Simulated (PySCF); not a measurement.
Compound: C5H7O3 (doublet state).
Cartesian coordinates in Å at the GFN2-xTB level; atoms count from 1:
```xyz
15
C5H7O3 angstrom
C      2.2195    0.1927    0.4543
O      1.0034   -0.5244    0.4864
C      0.2155   -0.3787   -0.6715
C     -0.9040   -1.3598   -0.6110
O     -1.9650   -1.0809    0.1743
C     -2.1455    0.2189    0.4968
C     -1.3524    1.1928    0.0297
O     -0.2724    0.9522   -0.7739
H      2.0429    1.2668    0.3486
H      2.7126   -0.0090    1.4023
H      2.8488   -0.1515   -0.3743
H      0.8340   -0.5335   -1.5710
H     -0.7401   -2.4064   -0.7792
H     -2.9941    0.3906    1.1345
H     -1.5075    2.2382    0.2321
```

The hyperfine couplings belong to this conformer and change with its torsions.

As a line formula: `CO[C@H]1[CH]OC=CO1` [radical].

Method used: UKS B3LYP, pcH-1 on C H O, non-relativistic, mean-field spin-orbit, GIAO in PySCF. Isolated species at its GFN2-xTB geometry (one conformer only). The geometry wasn't refined by DFT: couplings that depend on bond lengths, twists or pyramidal angles can differ widely from those at the functional's own minimum. No stability test was run, so a lower SCF solution isn't excluded.

**Question.** Break the g tensor into its mass correction, gauge correction and orbital-Zeeman/spin–orbit terms.

**Answer.** 
```tsv
Δg (ppm)	1	2	3
relativistic mass correction	-211	-211	-211
gauge correction	4	35	24
orbital Zeeman/spin–orbit	-142	784	1892
total	-349	609	1704
```

So g = 2.00197, 2.00293, 2.00402 and g_iso = 2.00297; the tensor is rhombic: the two nearest values differ by 47 % of g3 − g1. 

**Question.** How much does each term add to the isotropic shift?

**Answer.** The orbital-Zeeman/spin–orbit term 845, the mass correction -211 and the gauge correction 21 ppm, for a total of 655 ppm. The orbital-Zeeman/spin–orbit term is the largest in size. The mass correction is the same along every axis, so the anisotropy comes from the other two: their spans along these axes are 31 (gauge) and 2033 ppm (orbital Zeeman/spin–orbit).

**Question.** What are the electron Larmor frequencies g μB B/h along the three axes at 340 mT?

**Answer.** 9.5268, 9.5314, 9.5366 GHz for g1, g2 and g3, a range of 9.8 MHz.

**Question.** In a frozen sample, at which fields do the three g values resonate at 9.5, 34, 94 and 263 GHz (hyperfine left aside), and which band first spreads them over more than twice a line width of 0.5 mT?

**Answer.** 
| band | GHz | B(g3) mT | B(g2) mT | B(g1) mT | spread mT |
| --- | --- | --- | --- | --- | --- |
| X | 9.5 | 338.70 | 338.88 | 339.04 | 0.35 |
| Q | 34.0 | 1212.17 | 1212.84 | 1213.42 | 1.24 |
| W | 94.0 | 3351.30 | 3353.13 | 3354.74 | 3.44 |
| J | 263.0 | 9376.51 | 9381.64 | 9386.13 | 9.62 |

The spread grows in proportion to the frequency. Q band is the first where it exceeds 1.0 mT.

The largest Mulliken spin populations are on C4 (+0.84), O5 (+0.11), C7 (+0.11) and C6 (-0.06). No atom but C4 exceeds +0.15. The angles at C4 add up to 354.4°, so it is nearly planar; its axial dipolar tensor and the negative coupling of its proton fit spin in a p orbital normal to that plane.

The HOMO–LUMO gaps are 5.60 eV among the α and 4.76 eV among the β orbitals.

Hardware: one thread of an Arm Neoverse V2, shared host with 96 logical CPUs at a one-minute load of 47. Cost: 70 s wall (grids of density and orbitals included), 0.97 GiB resident at most.
